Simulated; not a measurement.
Reactions of CH7BFNOSi, SMILES `NBOC[SiH2]F`.

Gas-phase electronic energies from the program, PBE0-D4/def2-TZVP geometries. CBS: MP2 limit from def2 TZ/QZ plus the TZ coupled-cluster correction, frozen cores. This one scheme is used for every species. DFT in def2-TZVPP. def2 core potentials past Kr. For Te outer-core shells are correlated without core-valence functions, which leaves a few kJ/mol of doubt a bond. One conformer a species, not always the lowest.

```
                                           reaction  ωB97X-V (kcal/mol)  ωB97M-V (kcal/mol)
          `NBOC[SiH2]F` + H–F → `NBF` + `OC[SiH2]F`                -5.3                -5.1
          `NBOC[SiH2]F` + BH₃ → `BBN` + `OC[SiH2]F`                31.8                32.5
          `NBOC[SiH2]F` + H₂S → `NBS` + `OC[SiH2]F`                12.3                12.6
      `NBOC[SiH2]F` + `C=N` → `N=CBN` + `OC[SiH2]F`                27.2                27.3
     `NBOC[SiH2]F` + H₂Te → `F[SiH2]C[TeH]` + `NBO`               -17.5               -18.5
`NBOC[SiH2]F` + `CN(C)C` → `CN(C)BN` + `COC[SiH2]F`                11.2                11.3
```

Q: Give the CCSD(T)/CBS values in the same order. (An estimate is asked.)

A: the program gave: -3.2, 32.7, 12.6, 27.1, -21.0, 11.9 kcal/mol.

Largest T1 diagnostic: 0.013, for `N=CBN`.

Wall-clock times of runs on species here: PBE0-D4/def2-TZVP vibrational analysis (13 runs), 1.2 s to 3 min each. They ran on 2 to 4 threads of Arm Neoverse V1 or Intel Xeon Platinum 8488C (where recorded). Some shared hosts; development build.
